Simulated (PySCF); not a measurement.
Ionising BAt

RHF-CCSD(T); basis B def2-SVPD, At def2-SVPD with ECP60; scalar-relativistic core potentials; PySCF 2.14. Neutral (RHF): singlet (closed shell), Re = 2.250 Å, ωe = 527 cm⁻¹, De = 3.14 eV.

BAt⁺ (UHF): doublet (σ ↑), Re = 2.072 Å, ωe = 716 cm⁻¹. The energies at the minima are -286.13212 hartree for BAt and -285.80699 for BAt⁺.

**Question.** Work out the adiabatic ionisation energy, without and with harmonic zero-point energies (1 hartree = 27.2114 eV, 1 eV = 8065.5 cm⁻¹), and the change of the bond length.

**Answer.** At CCSD(T): 0.32513 hartree = 8.847 eV between the minima; the zero-point term (716.0 − 527.0)/2 cm⁻¹ = +0.012 eV makes it 8.859 eV. Re changes by -17.8 pm against the neutral. The electron leaves a σ orbital, and the shorter bond of the ion fits an antibonding orbital, or a change in how ionic the bond is.

BAt⁻ (UHF): doublet (π ↑), Re = 2.587 Å, ωe = 257 cm⁻¹. The energies at the minima are -286.13212 hartree for BAt and -286.15030 for BAt⁻.

**Question.** Work out the adiabatic electron affinity, without and with harmonic zero-point energies (1 hartree = 27.2114 eV, 1 eV = 8065.5 cm⁻¹), and the change of the bond length.

**Answer.** At CCSD(T): 0.01818 hartree = 0.495 eV between the minima; the zero-point term (527.0 − 257.0)/2 cm⁻¹ = +0.017 eV makes it 0.511 eV. Re changes by +33.7 pm against the neutral. The electron enters a π orbital, and the ion is left as a loose complex of an ion and an atom.

Correlated steps freeze 5 core orbitals. Correlated levels converge slowly with the basis: in double zeta they bind strong bonds too weakly, by up to about 1 eV, and carry superposition errors of some tenths. These are scalar-relativistic numbers at best; spin–orbit coupling would shift them, the dissociation energy most. Where the molecule has an RHF reference, its open-shell atoms are computed with UHF. The CCSD T1 diagnostic is raised in BAt, a sign that a single reference may not be enough there. States were picked by a PBE0 search and need not be the measured ground states.

Neutral and ion stand on different kinds of reference determinant, which adds to the error of the difference.
